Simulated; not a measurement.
Ionisation of the seaborgium ion Sg5+, [Rn] 5f14 6d1, to [Rn] 5f14 as the strength of local exchange is varied. Calculated with a radial shooting solver on a logarithmic mesh with Libxc functionals: Dirac Kohn-Sham, Slater X-alpha exchange (alpha = 2/3 is LDA exchange), no correlation, spin-unpolarised, spherical densities, point nucleus; open shells fill j = l - 1/2 first.

| alpha | E(Sg5+) (hartree) | exchange (hartree) | IE (eV) | -e of the level emptied (eV) | <r> of it (bohr) |
|---|---|---|---|---|---|
| 0.559 | -40695.7904 | -499.4433 | 56.308 | 50.082 (6d3/2) | 1.811 |
| 0.572 | -40707.4071 | -511.2085 | 56.547 | 50.313 (6d3/2) | 1.807 |
| 0.593 | -40726.1797 | -530.2282 | 56.934 | 50.687 (6d3/2) | 1.800 |
| 0.667 | -40792.4018 | -597.3918 | 58.312 | 52.021 (6d3/2) | 1.776 |
| 0.74 | -40857.8373 | -663.8641 | 59.691 | 53.358 (6d3/2) | 1.754 |
| 0.756 | -40872.1937 | -678.4621 | 59.996 | 53.654 (6d3/2) | 1.749 |
| 0.795 | -40907.2090 | -714.0879 | 60.743 | 54.379 (6d3/2) | 1.738 |
| 0.978 | -41071.9218 | -882.0736 | 64.325 | 57.860 (6d3/2) | 1.686 |

NIST Atomic Spectra Database: 59.3 +/- 0.5 eV (semi-empirical). The Delta-SCF value meets it near alpha = 0.72. Spin polarisation and multiplet splitting are left out, so open shells lie too high by an amount that depends on their filling.

Beside tabulated values, note that spin-unpolarised runs miss the spin-polarisation part of the exchange energy of open shells.

Run times: 16 timed runs behind this took 0.19 to 0.22 s of wall time each (median 0.2 s), on one thread (processor not recorded).
